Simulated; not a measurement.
The gradient vanishes at this geometry of InF3 (point group D3h).

```xyz
4

In    -0.0003    -0.0002     0.0000
F     -1.6126    -1.0355     0.0226
F     -0.0126     1.7779    -0.7145
F      1.6255    -0.7421     0.6919
```
Charge 0, spin multiplicity 1.

Question: Is this stationary point a minimum or a saddle point for frozen-core MP2/def2-TZVP with def2 ECPs, restricted? Give the evidence from the Hessian.

Answer: Minimum. Modes (cm⁻¹): 127, 127, 148, 617, 653, 653.
